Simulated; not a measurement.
Task: Ionisation of the seaborgium ion Sg2+, [Rn] 5f14 6d3 7s1, to [Rn] 5f14 6d3 as the strength of local exchange is varied. Calculated with a radial shooting solver on a logarithmic mesh with Libxc functionals: Dirac Kohn-Sham, Slater X-alpha exchange (alpha = 2/3 is LDA exchange), no correlation, spin-unpolarised, spherical densities, finite nucleus; open shells fill j = l - 1/2 first; Fermi nuclear charge, rms radius 5.97 fm (estimated from 0.836 A^(1/3) + 0.57 fm).

alpha  E(Sg2+) (hartree)  exchange (hartree)  IE (eV)  -e of the level emptied (eV)  <r> of it (bohr)
0.573        -40629.9094           -512.0388   23.767                19.795 (7s1/2)             2.741
0.667        -40713.9995           -597.3260   24.647                20.654 (7s1/2)             2.698
0.775        -40810.8377           -695.7626   25.677                21.665 (7s1/2)             2.649
0.791        -40825.2045           -710.3864   25.832                21.817 (7s1/2)             2.642
0.998        -41011.5478           -900.5271   27.866                23.826 (7s1/2)             2.554
?            -40661.1983           -543.7523   24.093                20.113 (7s1/2)             2.725

Which alpha was used in the last row?

Result: alpha = 0.608. NIST Atomic Spectra Database: 25.8 +/- 0.5 eV (semi-empirical). The Delta-SCF value meets it near alpha = 0.79. Spin polarisation and multiplet splitting are left out, so open shells lie too high by an amount that depends on their filling.

Beside tabulated values, note that spin-unpolarised runs miss the spin-polarisation part of the exchange energy of open shells.

Timing: 12 timed runs behind this needed 0.26 to 0.28 s of wall time each (median 0.27 s), on one thread (processor not recorded).
